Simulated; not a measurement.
Trend from Ti to Rf: ionisation energy by Delta-SCF between NIST ground configurations, and size. Calculated with a radial shooting solver on a logarithmic mesh with Libxc functionals: Dirac Kohn-Sham, PBE, spin-unpolarised, spherical densities, point nucleus; open shells fill j = l - 1/2 first.

species      configuration  IE (eV)  NIST (eV)    kind  -e(HOMO) (eV)  outermost  <r> outermost (bohr)
Ti            [Ar] 3d2 4s2    7.344      6.828    exp.  4.274 (3d3/2)      4s1/2                  3.51
Zr            [Kr] 4d2 5s2    7.123      6.634    exp.  3.641 (4d3/2)      5s1/2                  3.73
Hf       [Xe] 4f14 5d2 6s2    6.695      6.825    exp.  2.819 (5d3/2)      6s1/2                  3.47
Rf       [Rn] 5f14 6d2 7s2    5.980       6.02  theory  2.386 (6d3/2)      7s1/2                  3.31

Reference values: NIST Atomic Spectra Database (exp. = measured, semi-emp. = semi-empirical, theory = theoretical value adopted there). Spin polarisation and multiplet splitting are left out, so open shells lie too high by an amount that depends on their filling.

Beside tabulated values, note that spin-unpolarised runs miss the spin-polarisation part of the exchange energy of open shells.

Cost: 8 timed runs behind this took 0.1 to 0.28 s of wall time each (median 0.18 s), on one thread (processor not recorded).
